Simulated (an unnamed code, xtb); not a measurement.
**Ranking isomers of C5H7FGeO**

4 gas-phase structures of C5H7FGeO, from a drawn sample of its isomers (lower ones may exist). Each was relaxed with GFN2-xTB; where two conformers were screened, the lower at r2SCAN-D4/def2-SVP is listed:

A. `F[C]1=C(C2CC2)[O][GeH2]1`, a singlet
B. `C=CC[C](=C=O)[GeH2][F]`, a singlet
C. `Fc1coc([CH2][GeH3])c1`, a singlet
D. `[CH3][GeH2][c]1ccc(F)o1`, a singlet

**Question.** Make a reasoned guess at their ranking by r2SCAN-D4/def2-SVP single-point energy.

**Answer.** Calculated order at r2SCAN-D4/def2-SVP: B (0.0), D (4.8), C (13.5), A (35.8) kcal/mol.

Energies above the lowest of each column, in kcal/mol; the last columns are at B3LYP/def2-SVP geometries and were run for some of them only (a dash: not run or not comparable):

| structure | GFN2-xTB | HF/STO-3G | r2SCAN-D4/def2-SVP | B3LYP/def2-SVP | CCSD(T)/def2-SVP + ΔMP2/def2-TZVPP |
| --- | --- | --- | --- | --- | --- |
| B | 4.9 | 62.9 | 0.0 | 0.0 | 0.0 |
| D | 4.8 | 0.0 | 4.8 | 8.3 | 12.3 |
| C | 0.0 | 11.7 | 13.5 | 14.4 | 21.3 |
| A | 26.8 | 50.0 | 35.8 | – | – |

CCSD(T)/def2-SVP + ΔMP2/def2-TZVPP puts B lowest of those it was run on; GFN2-xTB picks C, HF/STO-3G picks D. Flexible structures stand in one conformer each, not always the lowest. Frequencies (GFN2-xTB) were run for B, C, D alone. ΔMP2 is the change of the MP2 energy from the smaller to the larger basis.

Over these structures GFN2-xTB departs from r2SCAN-D4/def2-SVP by 6.8 kcal/mol on average once a common shift is removed. The r2SCAN-D4/def2-SVP energy: about 1 s on a shared host (unnamed code).

Hardware for the timed runs behind this: 4 threads of AMD EPYC 9R45 (Zen 5). The machines were shared, and the unnamed code was a development build.
